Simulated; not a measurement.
Removal energies from the darmstadtium ion Ds15+, [Hg] 5f(5/2: 6, 7/2: 7) 6p(1/2: 2, 3/2: 0), by Delta-SCF beside the eigenvalue of the level emptied. Method: Dirac Kohn-Sham, relativistic LDA (MacDonald-Vosko exchange, VWN5 correlation), spin-unpolarised, spherical densities, finite nucleus; Fermi nuclear charge, rms radius of each element as measured or else 0.836 A^(1/3) + 0.57 fm; computed with a radial shooting solver on a logarithmic mesh with Libxc functionals. Sub-shells are occupied by j as written (lower j first in brackets).

removed from                                       final configuration  Delta-SCF (eV)  -eigenvalue (eV)
5f7/2                       [Hg] 5f(5/2: 6, 7/2: 6) 6p(1/2: 2, 3/2: 0)          328.78            314.28
5f5/2                       [Hg] 5f(5/2: 5, 7/2: 7) 6p(1/2: 2, 3/2: 0)          334.91            320.23
6p1/2                       [Hg] 5f(5/2: 6, 7/2: 7) 6p(1/2: 1, 3/2: 0)          342.34            330.85
6s1/2         [Xe] 4f14 5d10 5f(5/2: 6, 7/2: 7) 6s1 6p(1/2: 2, 3/2: 0)          381.11            369.13

Time and hardware: 5 timed runs behind this needed 0.14 s of wall time each, on one thread (processor not recorded).
